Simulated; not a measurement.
These are the eigenvalues of the occupied orbitals of an atom or ion with whole-number occupations (hartree). All-electron calculation, Dirac Kohn-Sham, XLYP, spin-unpolarised, spherical densities, finite nucleus; Fermi nuclear charge, rms radius of each element as measured or else 0.836 A^(1/3) + 0.57 fm. Program: a radial shooting solver on a logarithmic mesh with Libxc functionals.

| orbital | eigenvalue |
|---|---|
| 1s1/2 | -3934.280 |
| 2s1/2 | -947.9011 |
| 2p1/2 | -930.8300 |
| 2p3/2 | -823.8717 |

Which element is it, and in what charge state? The configuration may be excited. Open shells, if any, fill j = l - 1/2 first.

Answer. Z = 86, radon, charge +78: Rn78+ in [He] 2s2 2p4. The list shows which subshells hold electrons but not how many an open one holds; the 1s level, -3934.3 hartree, gives Z - s = 88.7 by -(Z - s)^2/2, which with screening and relativity narrows Z to a few neighbours, and the depths of the outer levels then fix element, charge and occupations together.

Timing: the run behind this took 0.04 s (wall time) on one thread (processor not recorded).
